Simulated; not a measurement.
Computed with an electronic-structure code on PBE0-D4/def2-TZVP structures; ΔE is electronic, products minus reactants. CCSD(T)/CBS adds triple-zeta CCSD(T) − MP2 to the extrapolated MP2 energy (def2 sets, frozen cores). Functionals use def2-TZVPP. B3LYP here is the variant with VWN-RPA as its local correlation; programs differ in this. Elements past krypton have def2 core potentials. For Sn outer-core shells are correlated without core-valence functions, which leaves a few kJ/mol of doubt a bond. Each species was taken in one conformer, which may not be the lowest.

Reaction (ligand exchange at the Si–N bond): `OC(=S)N[SiH3]` + `[NH2][Sn][OH]` → `[NH2][Sn][O][SiH3]` + `NC(O)=S`

`OC(=S)N[SiH3]`:

Z-matrix (Å, degrees):
```
Si
N 1 1.762
H 1 1.488 2 102.2
H 1 1.478 2 111.1 3 -117.2
H 1 1.478 2 111.2 3 117.2
C 2 1.339 1 120.8 3 180.0
H 2 1.010 1 122.9 3 -0.0
S 6 1.651 2 123.3 1 0.0
O 6 1.335 2 113.0 1 180.0
H 9 0.966 6 106.6 2 -180.0
```

`[NH2][Sn][OH]`:

```xyz
6

N    -0.866   -0.613    0.009
Sn    1.125   -0.912    0.196
O     1.659    0.989    0.007
H    -1.541   -1.361    0.046
H    -1.326    0.275   -0.132
H     0.949    1.623   -0.126
```

`[NH2][Sn][O][SiH3]`:

Z-matrix (Å, degrees):
```
Si
O 1 1.623
H 1 1.489 2 110.7
H 1 1.489 2 110.7 3 -120.4
H 1 1.496 2 112.1 3 119.8
Sn 2 1.989 1 144.0 3 -119.2
N 6 2.011 2 95.2 1 -0.1
H 7 1.010 6 124.3 2 -0.1
H 7 1.008 6 124.2 2 -179.9
```

`NC(O)=S`:

Z-matrix (Å, degrees):
```
N
C 1 1.335
H 1 1.002 2 118.9
H 1 1.005 2 120.7 3 -179.9
O 2 1.337 1 111.1 3 179.9
S 2 1.647 1 125.7 3 -0.1
H 5 0.966 2 105.9 1 180.0
```

| level | ΔE (kcal/mol) | difference from CCSD(T)/CBS |
| --- | --- | --- |
| PBE-D4 | -11.5 | 1.5 |
| r2SCAN-D4 | -13.4 | -0.4 |
| PBE0-D4 | -12.7 | 0.3 |
| ωB97M-V | -13.1 | -0.1 |
| B2PLYP | -14.1 | -1.1 |
| PBE | -11.7 | 1.3 |
| PBE0 | -12.8 | 0.2 |
| B3LYP | -14.5 | -1.5 |
| HF/def2-TZVPP | -17.9 | -4.9 |
| SCS-MP2/def2-TZVPP | -13.7 | -0.7 |
| CCSD/def2-TZVPP | -13.9 | -0.9 |
| CCSD(T)/def2-TZVPP | -13.1 | -0.1 |
| HF/def2-QZVPP | -18.1 | -5.1 |
| MP2/def2-QZVPP | -12.9 | 0.1 |
| SCS-MP2/def2-QZVPP | -13.7 | -0.7 |
| MP2/CBS(def2) | -12.8 | 0.2 |
| CCSD(T)/CBS | -13.0 | 0 |

Largest T1 diagnostic among the species: 0.017.

In def2-TZVPP, CCSD(T) changes the Hartree–Fock value by +4.8 kcal/mol (the triples alone add +0.8 kcal/mol) and MP2 changes it by +5.1 kcal/mol. From PBE to PBE0 (25 % exact exchange), in def2-TZVPP and without D4, ΔE moves by −1.1 kcal/mol.

CCSD(T)/CBS has its own doubt, a few kJ/mol and more with outer-core shells, so smaller differences from it don't rank the levels.

Wall times of runs on species here (6 to 10 atoms): PBE-D4/def2-TZVPP single point (4 runs), 0.95 to 2.4 s each; r2SCAN-D4/def2-TZVPP single point (4 runs), 1.6 to 4.8 s each; B97M-V/def2-TZVPP single point (3 runs), 3 to 8 s each; MP2/def2-QZVPP single point (4 runs), 4.1 to 20 s each; PBE0-D4/def2-TZVP relaxation (4 runs), 8.5 to 60 s each; CCSD(T)/def2-TZVPP single point (4 runs), 17 s to 2.2 min each. They ran on 2 to 4 threads of Arm Neoverse V1 or Arm Neoverse V2. The hosts were shared, and the program was a development build.
